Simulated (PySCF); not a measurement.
## Electron correlation in Pu⁸³⁺ (plutonium, charge +83)

[Ne] 3s1, 2S determinant. Calculation: PySCF 2.14, in an even-tempered Gaussian basis (16 s from 31 bohr⁻², ratio 2.5; 13 p from 40 bohr⁻², ratio 2.5; 4 d from 140 bohr⁻², ratio 2.7; 4 f from 220 bohr⁻², ratio 2.7); scalar relativity by spin-free X2C-1e. Frozen: 1s2; 9 electrons correlated; the 18 highest virtual orbitals of each spin left out.

MP2 pair energies summed by pair of shells (mhartree):

```csv
pair,energy,share (%)
2p-2p,-246.89,63.5
2s-2p,-82.14,21.1
2p-3s,-39.05,10.0
2s-2s,-14.72,3.8
2s-3s,-6.15,1.6
```

Total MP2 correlation energy: -388.95 mhartree.

At this charge the one-electron X2C treatment keeps the bare 1/r₁₂, with no two-electron picture change or Breit term. The effect here is smaller than on the frozen 1s shell; and a scalar Hamiltonian misses the large spin-orbit splitting of the p shells.
